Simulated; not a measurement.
All-electron atom: Mt in [Rn] 5f14 6d7 7s2 (a chosen configuration; the ground configuration is not known). Method: Dirac Kohn-Sham, RPBE, spin-unpolarised, spherical densities, finite nucleus; open shells are shared between the two j in proportion to 2j + 1; Fermi nuclear charge, rms radius 6.02 fm (estimated from 0.836 A^(1/3) + 0.57 fm); computed with a radial shooting solver on a logarithmic mesh with Libxc functionals.

Spin-orbit splittings of the eigenvalues, e(l+1/2) - e(l-1/2), with zeta = 2 splitting/(2l+1) and mean radii in bohr:

[
 {"shell": "2p", "occ.": "6", "splitting (eV)": "9295", "zeta (eV)": "6197", "<r> j=l-1/2": "0.03319", "<r> j=l+1/2": "0.04605"},
 {"shell": "3p", "occ.": "6", "splitting (eV)": "2233", "zeta (eV)": "1489", "<r> j=l-1/2": "0.1038", "<r> j=l+1/2": "0.1267"},
 {"shell": "3d", "occ.": "10", "splitting (eV)": "394.8", "zeta (eV)": "157.9", "<r> j=l-1/2": "0.1082", "<r> j=l+1/2": "0.1145"},
 {"shell": "4p", "occ.": "6", "splitting (eV)": "628.9", "zeta (eV)": "419.2", "<r> j=l-1/2": "0.2364", "<r> j=l+1/2": "0.2785"},
 {"shell": "4d", "occ.": "10", "splitting (eV)": "104.5", "zeta (eV)": "41.82", "<r> j=l-1/2": "0.2703", "<r> j=l+1/2": "0.2817"},
 {"shell": "4f", "occ.": "14", "splitting (eV)": "30.39", "zeta (eV)": "8.683", "<r> j=l-1/2": "0.2615", "<r> j=l+1/2": "0.2669"},
 {"shell": "5p", "occ.": "6", "splitting (eV)": "175.5", "zeta (eV)": "117.0", "<r> j=l-1/2": "0.4886", "<r> j=l+1/2": "0.5731"},
 {"shell": "5d", "occ.": "10", "splitting (eV)": "25.23", "zeta (eV)": "10.09", "<r> j=l-1/2": "0.6109", "<r> j=l+1/2": "0.6372"},
 {"shell": "5f", "occ.": "14", "splitting (eV)": "4.912", "zeta (eV)": "1.403", "<r> j=l-1/2": "0.7678", "<r> j=l+1/2": "0.7873"},
 {"shell": "6p", "occ.": "6", "splitting (eV)": "33.41", "zeta (eV)": "22.27", "<r> j=l-1/2": "1.081", "<r> j=l+1/2": "1.329"},
 {"shell": "6d", "occ.": "7", "splitting (eV)": "2.207", "zeta (eV)": "0.8829", "<r> j=l-1/2": "1.886", "<r> j=l+1/2": "2.072"}
]

The calculation behind this took 0.28 s of wall time on one thread (processor not recorded).
